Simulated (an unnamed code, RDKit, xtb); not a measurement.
Molecule: chloro(dimethyl)borane, C₂H₆BCl, charge 0, multiplicity 1. SMILES: CB(C)Cl

Atoms: B1, Cl2, C3, C4, H5, H6, H7, H8, H9, H10. Bonds: B1-Cl2, B1-C3, B1-C4, C3-H5, C3-H6, C3-H7, C4-H8, C4-H9, C4-H10.

Optimised bond lengths (Å) and angles (degrees) at several levels: GFN-FF with xtb; UFF with RDKit; GFN1-xTB with xtb; B3LYP-D3(BJ)/def2-TZVP with the unnamed code.

```csv
coordinate,GFN-FF,UFF,GFN1-xTB,B3LYP-D3(BJ)/def2-TZVP
B1-Cl2,1.744,1.846,1.760,1.780
B1-C3,1.557,1.589,1.568,1.559
C3-H5,1.086,1.110,1.090,1.092
C3-H6,1.086,1.110,1.093,1.099
C3-H7,1.086,1.110,1.089,1.090
Cl2-B1-C3,118.5,120.0,118.6,118.1
C3-B1-C4,123.0,120.0,122.8,123.8
B1-C3-H5,110.6,109.5,111.9,112.4
B1-C3-H6,109.9,109.5,108.8,107.3
B1-C3-H7,108.9,110.0,112.9,114.1
```
